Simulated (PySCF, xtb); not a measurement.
C2H2BF2N, SMILES FB1C=N[C@H]1F.

Harmonic wavenumbers (cm⁻¹) from xtb with GFN2-xTB at its own minimum, in rising order: 166, 224, 311, 404, 546, 682, 828, 864, 968, 976, 1070, 1110, 1158, 1266, 1376, 1587, 2957, 3115.

Task: What does r2SCAN-D4/def2-SVP (PySCF 2.14.0) give at its own minimum? (An estimate is asked for; the answer gives what the named calculation found.)

Result: 153, 203, 378, 485, 596, 673, 817, 884, 948, 1008, 1121, 1194, 1255, 1354, 1482, 1552, 3101, 3179. Paired by order, the mean absolute difference is 55 cm⁻¹ and the zero-point energies are 28.0 and 29.1 kcal/mol.
